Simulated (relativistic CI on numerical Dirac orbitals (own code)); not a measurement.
Mc⁶⁺: q coefficients and field-shift factors

Method of calculation: Dirac-Coulomb-Breit CI, separate exchange-only KLI orbitals for each configuration, derivatives by finite differences, unscaled Slater integrals, QED left out (own radial code, finite nucleus).

Configurations in the expansion (outside the closed core [Rn] 5f14): 6d7 7s2, 6d8 7s, 6d9, 6d8 7p, 6d7 7s 7p, 6d7 7p2, 6d8 6f, 6d8 7d. Levels of other configurations are missing.

With x = (α/α₀)² − 1 an excitation energy changes as ω = ω₀ + qx; K = 2q/ω₀ is the relative enhancement. Terms are leading LS components, so labels can repeat. The field-shift factor is F = δν/δ⟨r²⟩ for the transition from the lowest level.

Lowest level 6d9 2D_5/2.

```tsv
Level	ω₀ (cm⁻¹)	q (cm⁻¹)	K	F (GHz/fm²)
6d9 2D_3/2	38178.0	-6567	-0.344	348
6d8 7s 4F_9/2	46247.7	-303100	-13.1	2500
6d8 7s 4F_7/2	59336.7	-290700	-9.8	2410
6d8 7s 4P_5/2	60600.6	-293900	-9.7	2410
6d8 7s 2D_3/2	66153.4	-265900	-8.04	2230
6d8 7s 4P_1/2	80685.2	-296700	-7.35	2480
6d8 7s 4F_5/2	89391.6	-270600	-6.05	2570
6d8 7s 4F_7/2	91120.9	-267900	-5.88	2490
6d8 7s 4P_3/2	97655.9	-272700	-5.58	2580
6d8 7s 2F_5/2	102049.5	-275600	-5.4	2570
6d8 7s 2P_3/2	102423.3	-333100	-6.51	3020
6d8 7s 2G_9/2	104674.7	-353800	-6.76	3120
6d8 7s 2G_7/2	109819.5	-273700	-4.99	2570
```

At this charge configurations can still be misplaced by up to about 7 % of their energy. Levels and lines within the n = 5 or 6 shells can be off by up to 10 % or somewhat more, and those that change n by about 2 %, since core polarisation is missing.
